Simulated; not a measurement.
Reactions of ClFGaHS, SMILES `[F][Ga]([SH])[Cl]`.

Isolated molecules relaxed with PBE0-D4/def2-TZVP; ΔE leaves out vibrations. CCSD(T)/CBS adds triple-zeta CCSD(T) − MP2 to the extrapolated MP2 energy (def2 sets, frozen cores). This one scheme is used for every species. DFT in def2-TZVPP. def2 core potentials past Kr. For Ga, Ge, Se, Sn outer-core shells are correlated without core-valence functions, which leaves a few kJ/mol of doubt a bond. Scalar relativity is left out up to krypton. Each species was taken in one conformer, which may not be the lowest.

| reaction | CCSD(T)/CBS(def2) (eV) |
| --- | --- |
| `[F][Ga]([SH])[Cl]` + `[OH][Sn-]1[O]C(C(F)(F)F)=CC(C(F)(F)F)=[O+]1` → `FC(F)(F)C1=CC(C(F)(F)F)=[O+][Ga-]([F])([Cl])[O]1` + `[OH][Sn][SH]` | -0.07 |
| `[F][Ga]([SH])[Cl]` + `C[SiH2]C#N` → `[F][GaH][Cl]` + `C[SiH](S)C#N` | ? |
| `[F][Ga]([SH])[Cl]` + `CB(Cl)Cl` → `[CH3][Ga]([F])[SH]` + boron trichloride | ? |
| `[F][Ga]([SH])[Cl]` + NH₃ → `[NH2][Ga]([F])[SH]` + HCl | 0.72 |
| `[F][Ga]([SH])[Cl]` + `F[SiH](F)[S][GeH3]` → `[F][Ga]([F])[SH]` + `F[SiH](Cl)[S][GeH3]` | 0.88 |
| `[F][Ga]([SH])[Cl]` + H₂O → `[OH][Ga]([F])[Cl]` + H₂S | 0.42 |
| `[F][Ga]([SH])[Cl]` + `CCB[SeH]` → `C[CH2][Ga]([F])[SH]` + `ClB[SeH]` | 0.32 |
| `[F][Ga]([SH])[Cl]` + acetylene → `C#[C][Ga]([F])[Cl]` + H₂S | 0.55 |

Fill in the missing values. (An estimate is asked.)

The calculation gave: `[F][Ga]([SH])[Cl]` + `C[SiH2]C#N` → `[F][GaH][Cl]` + `C[SiH](S)C#N`: +0.26 eV; `[F][Ga]([SH])[Cl]` + `CB(Cl)Cl` → `[CH3][Ga]([F])[SH]` + boron trichloride: +0.47 eV.

Largest T1 diagnostic: 0.017, for `[OH][Sn][SH]`.

Wall times of runs on species here (2 to 17 atoms): PBE0-D4/def2-TZVPP single point (24 runs), 0.2 to 5.5 s each on 2 to 11 threads, plus one NVIDIA H100 GPU for 2 of the runs; PBE0-D4/def2-TZVP vibrational analysis (18 runs), 0.8 s to 3.8 min each on 2 to 4 threads. They ran on various AMD EPYC, Arm Neoverse and Intel Xeon processors (where recorded). Some hosts were shared with other jobs. The program was a development build.
